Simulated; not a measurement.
`[CH3][AlH][TeH]` + `O[SiH2]C[TeH]` → `O[SiH2][TeH]` + `[CH3][AlH][CH2][TeH]`  (redistribution)

Isolated molecules relaxed with PBE0-D4/def2-TZVP; ΔE leaves out vibrations. CCSD(T)/CBS is the MP2 limit (def2-TZVPP, def2-QZVPP) plus CCSD(T) − MP2 in def2-TZVPP, frozen cores. DFT in def2-TZVPP. B3LYP here is the variant with VWN-RPA as its local correlation; programs differ in this. Elements past krypton have def2 core potentials. For Te outer-core shells are correlated without core-valence functions, which leaves a few kJ/mol of doubt a bond. Each species was taken in one conformer, which may not be the lowest. Close contacts that the SMILES don't draw, and that count in the energies: Te···Al 2.86 Å in `[CH3][AlH][CH2][TeH]`.

Q: Is it downhill or uphill in electronic energy at CCSD(T)/CBS, and by how much? (An estimate is asked.)

A: Computed: Uphill: ΔE = +49.5 kJ/mol.

Q: What do these levels give: B3LYP-D4, ωB97M-V, r2SCAN, SCS-MP2/def2-TZVPP, HF/def2-QZVPP, MP2/def2-QZVPP? (Best estimate.)

A: The calculation gave: B3LYP-D4 49.7, ωB97M-V 50.5, r2SCAN 45.0, SCS-MP2/def2-TZVPP 54.4, HF/def2-QZVPP 65.7, MP2/def2-QZVPP 50.2 kJ/mol.

Largest T1 diagnostic among the species: 0.011.

In def2-TZVPP, CCSD(T) changes the Hartree–Fock value by −13.3 kJ/mol (the triples alone add −2.8 kJ/mol) and MP2 changes it by −13.9 kJ/mol. From PBE to PBE0 (25 % exact exchange), in def2-TZVPP and without D4, ΔE moves by +5.4 kJ/mol.

Wall times of runs on species here (7 to 11 atoms): PBE0-D4/def2-TZVPP single point (4 runs), 2.4 to 3.4 s each; CCSD(T)/def2-TZVPP single point (4 runs), 73 s to 3.5 min each. They ran on 2 to 4 threads of Arm Neoverse V1 or Arm Neoverse V2. The hosts were shared, so the times are rough. The program was a development build.
